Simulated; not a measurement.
**What each rung costs, and what it gives**

Saddle point of C$_{2}$H$_{8}$AlFS, closed shell (C₂H₆AlF ([CH3][Al]([CH3])[F]) + H₂S → CH₄AlFS ([CH3][Al]([F])[SH]) + CH₄; bonds formed: C2–H5; dative contacts that become bonds: Al1–S6; bonds broken: Al1–C2, H5–S6), PBE0-D4/def2-TZVP structure:

```tsv
atom	x (Å)	y (Å)	z (Å)
Al1	-0.6165	-0.1492	0.0073
C2	1.1065	-0.1286	1.1560
C3	-0.3657	-0.8821	-1.7692
F4	-1.8959	-0.5741	0.9812
H5	0.4053	1.2158	0.7295
S6	-0.5661	2.2560	0.0460
H7	2.0293	-0.0875	0.5737
H8	0.9308	-1.1833	1.4228
H9	1.2689	0.3706	2.1149
H10	0.4493	-0.3825	-2.3006
H11	-0.1281	-1.9494	-1.7312
H12	-1.2714	-0.7696	-2.3714
H13	-1.3464	2.2640	1.1410
```

Barriers are electronic and count from the start structure reached by relaxing down the imaginary mode.

Program: an electronic-structure code. Basis: as named in each row. Cores are frozen in the correlated methods. B3LYP uses VWN-RPA correlation. Extrapolation: Hartree–Fock as exp(−7.88 √X), correlation as X^−2.97.

Times are rough, for one single point on 8 threads of a shared host (Arm Neoverse V2).

The estimate by CCSD(T) at an estimated basis limit (MP2 extrapolated from triple and quadruple zeta, plus CCSD(T) − MP2 in triple zeta) is 80.7 kJ/mol.

```tsv
method	basis	time (s)	barrier (kJ/mol)	method less estimate
HF	STO-3G	under 1	228.2	147.5
PBE-D4	STO-3G	under 1	95.2	14.5
SPW92	def2-SVP	under 1	27.9	-52.8
B3LYP-D4	6-31G	under 1	88.6	7.9
PBE-D4	def2-SVP	under 1	47.1	-33.6
PBE0-D4	def2-SVP	under 1	62.6	-18.1
SPW92	def2-TZVPP	under 1	33.0	-47.7
PBE-D4	def2-TZVPP	1	50.6	-30.1
BLYP-D4	def2-TZVPP	1	66.5	-14.2
B3LYP-D4	def2-TZVPP	2	75.8	-4.9
BHLYP-D4	def2-TZVPP	2	92.6	11.9
PBE0-D4	def2-TZVPP	2	63.5	-17.2
CAM-B3LYP-D4	def2-TZVPP	2	83.0	2.3
wB97M-V	def2-SVP	2	79.4	-1.3
r2SCAN-D4	def2-TZVPP	3	56.1	-24.6
r2SCAN0-D4	def2-TZVPP	3	66.8	-13.9
CCSD(T)	def2-SVP	3	94.1	13.3
B2PLYP	def2-TZVPP	3	79.8	-0.9
RPA on PBE	def2-TZVPP	4	86.3	5.6
PBE-QIDH	def2-TZVPP	4	74.2	-6.5
wB97X-V	def2-TZVPP	5	83.7	3.0
B97M-V	def2-TZVPP	6	69.7	-11.0
wB97M-V	def2-TZVPP	6	82.0	1.2
MP2	def2-QZVPP	15	73.8	-6.9
CCSD(T)	def2-TZVPP	130	84.3	3.6
```

All methods are single points on the PBE0-D4 structures.

T1 diagnostic: at most 0.011.

Exchanges of this kind with a chalcogen hydride build sulfide and selenide films.

Labels in which every atom is bracketed show which atoms are joined, not bond orders.
